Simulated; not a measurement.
`C[SiH2]O[SiH2]Cl` + H₂ → `C[SiH2]O[SiH3]` + HCl at 600 K and 1 bar (hydrogenolysis of the Si–Cl bond).

Isolated molecules relaxed with PBE0-D4/def2-TZVP; ΔE leaves out vibrations. CCSD(T)/CBS is the MP2 limit (def2-TZVPP, def2-QZVPP) plus CCSD(T) − MP2 in def2-TZVPP, frozen cores. This one scheme is used for every species. Each species was taken in one conformer, which may not be the lowest.

```tsv
species	CCSD(T)/CBS energy (Eh)	H − E (kJ/mol)	S (J/(mol·K))
`C[SiH2]O[SiH2]Cl`	-1155.53126	277.2	504.1
H₂	-1.17544	43.9	150.8
`C[SiH2]O[SiH3]`	-696.28988	286.7	472.8
HCl	-460.38127	35.4	207.2
```

H − E and S are ideal-gas, rigid-rotor, harmonic terms from PBE0-D4/def2-TZVP, for one conformer and one mirror image of each species. The MP2-based limit puts H₂ 0.8 mEh under its directly extrapolated value; such offsets cancel only in part. 1 Eh = 2625.50 kJ/mol, R = 8.31446 J/(mol·K).

By hand: ΔE, ΔH, ΔS and ΔG.

ΔE = (-696.28988) + (-460.38127) − (-1155.53126) − (-1.17544) = 0.03555 Eh = 93.3 kJ/mol. Δ(H − E) = 286.7 + 35.4 − 277.2 − 43.9 = 1.0, so ΔH = 94.3 kJ/mol. ΔS = 472.8 + 207.2 − 504.1 − 150.8 = 25.1 J/(mol·K). ΔG = 94.3 − 600 × (25.1)/1000 = 79.2 kJ/mol.

By hand: the equilibrium constant, and the temperature at which ΔG would vanish if ΔH and ΔS stayed fixed.

log₁₀ K = −ΔG/(RT ln 10) = -6.9. ΔG = 0 at ΔH/ΔS = 3757 K, far beyond where these terms or the molecules hold.

ΔH outweighs TΔS. A doubt of 5 kJ/mol in ΔE shifts log₁₀ K by 0.4 here. Other conformers and mirror images would add mixing entropy, several J/(mol·K) or more a flexible species. Modes under 60 cm⁻¹, often nearly free rotors, make the harmonic entropy too high. These are equilibria of isolated gas molecules and say nothing of rates. Largest T1 diagnostic: 0.011 (customary marks: 0.02 for closed shells, 0.045 for open ones).

Wall times of runs on species here (2 to 12 atoms): CCSD(T)/def2-QZVPP single point (3 runs), 0.15 to 23 s each on 2 threads, plus one NVIDIA H100 GPU for one of the runs; CCSD(T)/def2-TZVPP single point (4 runs), 0.1 s to 6.5 min each on 2 to 4 threads, plus one NVIDIA H100 GPU for one of the runs; PBE0-D4/def2-TZVP relaxation (4 runs), 0.15 s to 3.2 min each on 2 to 4 threads; PBE0-D4/def2-TZVP vibrational analysis (4 runs), 0.15 s to 6.1 min each on 2 to 4 threads. The processor was Arm Neoverse N1 (where recorded). Some hosts and some GPUs were shared with other jobs. The program was a development build.
